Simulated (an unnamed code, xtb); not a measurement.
One start, two levels: C2H6Cl2Si (intended: SMILES [SiH3]CC(Cl)Cl), all coordinates scaled by 1.20.

```xyz
11

Si     0.4835    -1.4921     0.8507
C      0.2704     0.7271     0.4771
C     -0.6144     1.1492    -1.0817
Cl    -2.6289     0.4194    -1.0804
Cl     0.4204     0.4211    -2.8108
H      1.3975    -2.2394    -0.4604
H      1.3455    -1.7425     2.3695
H     -1.1101    -2.2408     0.9626
H     -0.3824     1.2601     1.5094
H      1.4909     1.2611     0.4464
H     -0.6723     2.4767    -1.1823
```
Charge 0, spin multiplicity 1.

With GFN2-xTB as run in xtb the first stationary point (probably a shallow saddle point (28i cm⁻¹; another run reaches a lower structure with the same bonds); Cs, probably held by the symmetry of the start) lies 164.2 kcal/mol below the start; after following the imaginary mode down by a further 0.04 kcal/mol, the intended bonds are there; point group C1.

### Question
What does PBE0/def2-TZVP, restricted as run in the unnamed code give from the same start?

### Answer
The same connectivity: the first stationary point (not proven a minimum (small imaginary modes left: 14i cm⁻¹)) lies 166.6 kcal/mol below the start; the intended bonds are there; point group Cs.
Bond lengths (Å): Si1–C2 1.894, Si1–H6 1.483, Si1–H7 1.487, Si1–H8 1.483, C2–C3 1.510, C2–H9 1.095, C2–H10 1.095, C3–Cl4 1.780, C3–Cl5 1.780, C3–H11 1.087; angles (°): C2–Si1–H6 111.6, C2–Si1–H7 106.0, C2–Si1–H8 111.6, H6–Si1–H7 108.9, H6–Si1–H8 109.8, H7–Si1–H8 108.9, Si1–C2–C3 118.6, Si1–C2–H9 107.7, Si1–C2–H10 107.7, C3–C2–H9 107.8, C3–C2–H10 107.8, H9–C2–H10 106.8, C2–C3–Cl4 111.6, C2–C3–Cl5 111.6 (the first ones only). PBE0: Another start of this set ends 8.46 kcal/mol lower at this level (C[SiH2]C(Cl)Cl; Cs). Bonds are judged by distance (1.2 times the sum of covalent radii, 1.32 for bridging hydrogen, 1.5 where pieces are held stiffly; atoms across a flat four-ring of two O, N, S or halogen bridges, and doubly bridged s-block atoms, are not joined).
